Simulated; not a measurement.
Consider the redistribution: `C=CCN[SiH2]Cl` + `F[SiH3]` → `F[SiH2]Cl` + `C=CCN[SiH3]`.

Isolated molecules relaxed with PBE0-D4/def2-TZVP; ΔE leaves out vibrations. CCSD(T)/CBS adds triple-zeta CCSD(T) − MP2 to the extrapolated MP2 energy (def2 sets, frozen cores). This one scheme is used for every species. One conformer a species, not always the lowest.

| species | SCS-MP2/def2-TZVPP energy (Eh) |
| --- | --- |
| `C=CCN[SiH2]Cl` | -922.30748 |
| `F[SiH3]` | -390.61924 |
| `F[SiH2]Cl` | -849.78207 |
| `C=CCN[SiH3]` | -463.14014 |

**Question.** Work out ΔE.

**Answer.** ΔE = (-849.78207) + (-463.14014) − (-922.30748) − (-390.61924) = 0.00451 Eh = +11.8 kJ/mol. CCSD(T)/CBS gives +12.1 kJ/mol.

Largest T1 diagnostic among the species: 0.011.

Wall-clock times of runs on species here: PBE0-D4/def2-TZVP relaxation (4 runs), 2.8 s to 2 min each. They ran on 2 to 4 threads of AMD EPYC 7R13 (where recorded), plus one NVIDIA H100 GPU for one of the runs. Some shared hosts and GPUs; development build.
